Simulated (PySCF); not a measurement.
Isomers of C3H13GeNSi, mass 165.003 u with the commonest isotopes. The calculation used PySCF 2.14.0, PBE0-D3(BJ)/def2-SVP geometry optimisation, gas phase. One conformer each, none proved a minimum here; rigid rotors.

Question: Order these by radius of gyration √(Σ m r²/M), smallest first.
A. `[CH3:1][CH:2]([CH3:3])[N:4]([SiH3:5])[GeH3:6]` with C1–C2–N4–Si5 133°
B. `[CH3:1][CH2:2][CH2:3][GeH2:4][NH:5][SiH3:6]` with C1–C2–C3–Ge4 -176°, C2–C3–Ge4–N5 58°, C3–Ge4–N5–Si6 49°
C. `[CH3:1][CH2:2][CH2:3][N:4]([SiH3:5])[GeH3:6]` with C1–C2–C3–N4 -179°, C2–C3–N4–Si5 92°

Answer: A (1.843 Å), B (2.011 Å), C (2.033 Å).

Question: Order these by rotational constant C, smallest first.
A. `[CH3:1][CH2:2][CH2:3][GeH2:4][NH:5][SiH3:6]` with C1–C2–C3–Ge4 -176°, C2–C3–Ge4–N5 58°, C3–Ge4–N5–Si6 49°
B. `[CH3:1][CH2:2][CH2:3][N:4]([SiH3:5])[GeH3:6]` with C1–C2–C3–N4 -179°, C2–C3–N4–Si5 92°
C. `[CH3:1][CH:2]([CH3:3])[N:4]([SiH3:5])[GeH3:6]` with C1–C2–N4–Si5 133°

Answer: B (767.3 MHz), A (790.5 MHz), C (1004 MHz).

Question: Order these by rotational constant A, largest first.
A. `[CH3:1][CH2:2][SiH2:3][GeH2:4][NH:5][CH3:6]` with C1–C2–Si3–Ge4 -49°, C2–Si3–Ge4–N5 -32°, Si3–Ge4–N5–C6 -64°
B. `[CH3:1][CH2:2][CH2:3][GeH2:4][NH:5][SiH3:6]` with C1–C2–C3–Ge4 -176°, C2–C3–Ge4–N5 58°, C3–Ge4–N5–Si6 49°
C. `[CH3:1][CH:2]([CH3:3])[N:4]([SiH3:5])[GeH3:6]` with C1–C2–N4–Si5 133°

Answer: A (2133 MHz), B (1962 MHz), C (1822 MHz).

| SMILES | point group | Ia (u·Å²) | Ib (u·Å²) | Ic (u·Å²) | κ | μa (D) | μb (D) | μc (D) |
| --- | --- | --- | --- | --- | --- | --- | --- | --- |
| CC(C)[N]([SiH3])[GeH3] | C1 | 277.32 | 339.78 | 503.53 | 0.18 | 0.20 | 1.02 | 0.01 |
| CC[SiH2][GeH2][NH]C | C1 | 236.90 | 407.38 | 497.07 | -0.60 | 0.26 | 0.99 | 0.01 |
| CC[CH2][GeH2][NH][SiH3] | C1 | 257.53 | 437.85 | 639.34 | -0.38 | 0.52 | 0.52 | 0.51 |
| CCC[N]([SiH3])[GeH3] | C1 | 254.27 | 450.81 | 658.67 | -0.42 | 0.49 | 0.77 | 0.08 |

Timing: 4 timed runs behind this (PBE0-D3(BJ)/def2-SVP geometry optimisation; inputs of 19 atoms) took 2.8 to 3.2 min of wall time each, on one thread of Arm Neoverse V1 or Arm Neoverse V2 (where recorded). Some hosts were shared, so the times are rough.
